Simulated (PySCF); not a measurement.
# Polarisability and C₆ of Po²⁺ (polonium, charge +2)

[Xe] 4f14 5d10 6s1 6p3, high-spin 5S determinant (an excited configuration). Calculation: PySCF 2.14, in aug-cc-pwCVTZ-DK3 with one added diffuse shell each of s, d, f type (12s10p9d6f1g, 138 functions); scalar relativity by spin-free X2C-1e. Coupled (time-dependent) response in atomic units; α is the mean over directions.

| method | mean α (bohr³) | C₆ (like pair) | S(−4) |
| --- | --- | --- | --- |
| PBE | 16.63 | 131.7 | 56.96 |

S(−4) is the Cauchy moment in α(ω) = α(0) + S(−4) ω² + …

α(iu) at PBE:

| u (hartree) | α(iu) (bohr³) |
| --- | --- |
| 0 | 16.63 |
| 0.0500 | 16.49 |
| 0.100 | 16.08 |
| 0.200 | 14.67 |
| 0.300 | 12.88 |
| 0.500 | 9.544 |
| 0.750 | 6.724 |
| 1.00 | 5.033 |
| 1.50 | 3.244 |
| 2.00 | 2.328 |
| 3.00 | 1.397 |
| 5.00 | 0.6654 |

A single London oscillator, α(iu) = α/(1 + u²/ω²), gives C₆ = (3/4) ω α². Matching the computed C₆ needs ω = 4 × 131.7 / (3 × 16.63²) = 0.635 hartree.

For an ion, C₆ is the dispersion term alone; charge-induced terms of lower order in 1/R come first.

Spin-orbit coupling, which splits the p, d and f shells strongly at this Z, is absent. Spin-orbit coupling is strong in this species (close to jj coupling), so the high-spin LS determinant is a model state, not a physical level.

Time and hardware: the PySCF run behind this took 60 s of wall time on one thread of Arm Neoverse N1. The host was shared, so the time is rough. Work shared with other runs, such as the integrals, isn't counted.
